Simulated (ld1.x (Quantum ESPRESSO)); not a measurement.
**Yb: TM pseudisation with BP86, fully relativistic reference atom.**

| Quantity | Value |
| --- | --- |
| Element | ytterbium |
| Generator | ld1.x (Quantum ESPRESSO) 7.5 |
| Type | norm-conserving Troullier–Martins (Kleinman–Bylander form) |
| Functional | BP86 |
| Relativity | fully relativistic |
| Frozen core | [Kr] 4d10 4f13 |
| Valence charge | 11 |
| Reference configuration | 5s2 5p6 5d1 6s1.5 6p0.5 |
| Partial waves | 5p (bound): rc 1.55 bohr; 5d (bound): rc 2.45 bohr; 5s (bound): rc 0.50 bohr |
| Local potential | the s channel |
| Core correction | none |

Open shells are filled in proportion to 2j + 1 (rel_dist='average').

Occupied shells without a wave of their own: 6p, 6s. They enter only through the test configuration that unscreens the potential.

All-electron outer shells of the reference configuration (BP86, scalar-relativistic, ld1.x):

| shell | level (eV) | outermost node (bohr) | outermost maximum (bohr) |
| --- | --- | --- | --- |
| 4d | -186.23 | 0.24 | 0.49 |
| 5s | -60.18 | 0.58 | 1.07 |
| 5p | -31.85 | 0.62 | 1.21 |
| 4f | -10.45 | – | 0.48 |
| 6s | -5.15 | 1.44 | 3.05 |
| 5d | -2.56 | 0.70 | 1.85 |
| 6p | -1.77 | 1.75 | 4.27 |

**Question.** Does the generator finish with these settings?

**Answer.** No. ld1.x (Quantum ESPRESSO) 7.5 stopped with "run_pseudo: Errors in PS-KS equation": the pseudo-atom solver did not find the valence states with the expected number of nodes, which is the usual sign of a ghost state. The 5s radius of 0.50 bohr lies inside the outermost node of the all-electron wave at 0.58 bohr. Before that it printed "Warning: n=1, l=0 expected 0 nodes, found 1".

Run time: the calculation behind this lasted 0.86 s of wall time on one thread (processor not recorded).
